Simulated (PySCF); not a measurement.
Magnetic susceptibility: `C#CC1=C[C@@H]2C[C@@H]2[C@H]1O`, C₈H₈O

Molfile (atoms numbered from 1):
```
C8H8O
     RDKit          3D

 17 18  0  0  0  0  0  0  0  0999 V2000
    3.3789    0.8001    0.0040 C   0  0  0  0  0  0  0  0  0  0  0  0
    2.1917    0.6158   -0.0234 C   0  0  0  0  0  0  0  0  0  0  0  0
    0.8148    0.3403   -0.0343 C   0  0  0  0  0  0  0  0  0  0  0  0
   -0.1550    1.0510   -0.6246 C   0  0  0  0  0  0  0  0  0  0  0  0
   -1.4860    0.4661   -0.3764 C   0  0  2  0  0  0  0  0  0  0  0  0
   -1.8849    0.4170    1.0796 C   0  0  0  0  0  0  0  0  0  0  0  0
   -1.2379   -0.7726    0.4496 C   0  0  2  0  0  0  0  0  0  0  0  0
    0.2691   -0.9118    0.6439 C   0  0  1  0  0  0  0  0  0  0  0  0
    0.7886   -2.1064    0.1082 O   0  0  0  0  0  0  0  0  0  0  0  0
    4.4122    0.9790    0.0211 H   0  0  0  0  0  0  0  0  0  0  0  0
   -0.0101    1.9518   -1.1952 H   0  0  0  0  0  0  0  0  0  0  0  0
   -2.2528    0.5429   -1.1332 H   0  0  0  0  0  0  0  0  0  0  0  0
   -2.9379    0.3569    1.3105 H   0  0  0  0  0  0  0  0  0  0  0  0
   -1.3111    1.0031    1.7822 H   0  0  0  0  0  0  0  0  0  0  0  0
   -1.7961   -1.6869    0.3155 H   0  0  0  0  0  0  0  0  0  0  0  0
    0.5459   -0.9390    1.7039 H   0  0  0  0  0  0  0  0  0  0  0  0
    0.6636   -2.0953   -0.8480 H   0  0  0  0  0  0  0  0  0  0  0  0
  1  2  3  0
  2  3  1  0
  3  4  2  0
  4  5  1  0
  5  6  1  0
  6  7  1  0
  7  8  1  0
  8  9  1  0
  8  3  1  0
  7  5  1  0
  1 10  1  0
  4 11  1  0
  5 12  1  6
  6 13  1  0
  6 14  1  0
  7 15  1  6
  8 16  1  1
  9 17  1  0
M  END
```

Computed, not measured: GIAO PBE0/pcSseg-1 magnetisability, rotational g tensor and spin-rotation constants, non-relativistic, gas phase in PySCF. Geometry: GFN2-xTB.

Question: How diamagnetic is it, and how anisotropic?

Answer: Isotropic -1390 × 10⁻³⁰ J/T², or -83.7 × 10⁻⁶ cm³/mol; principal values -1498, -1448, -1226 × 10⁻³⁰ J/T², anisotropy 251 × 10⁻³⁰ J/T² (root of half the summed squared differences of the principal values). The susceptibility is in cgs units.

Question: Split it along the inertial axes a, b, c into diamagnetic and paramagnetic parts about the centre of mass, with the quadrupole moment.

Answer: 
```tsv
axis	χ (10⁻⁶ cm³/mol)	diamagnetic (10⁻⁶ cm³/mol)	paramagnetic (10⁻⁶ cm³/mol)	summed x² of all electrons (Å²)	quadrupole Θ (D Å)
a	-88.1	-498.4	410.3	198.4	+7.52
b	-77.8	-974.2	896.3	86.2	-8.49
c	-85.3	-1207.4	1122.2	31.2	+0.97
```
Anisotropies 2χaa − χbb − χcc = -13.1 and 2χbb − χaa − χcc = +17.7 × 10⁻⁶ cm³/mol. Θ is traceless in Buckingham's convention.

Question: And the rotational g tensor?

Answer: 
```csv
axis,rotational constant (GHz),g,nuclear part,electronic part
a,3.0553,-0.0101,0.5788,-0.5889
b,1.3750,-0.0051,0.5740,-0.5790
c,1.0736,-0.0030,0.5629,-0.5660
```
Asymmetric top; isotopes 12C, 1H, 16O; no vibrational averaging.

Cost: the PySCF run behind this (17 atoms in its input) needed 66 s of wall time on one thread of Arm Neoverse N1, with a peak memory of 0.86 GiB. The host was shared with other jobs.
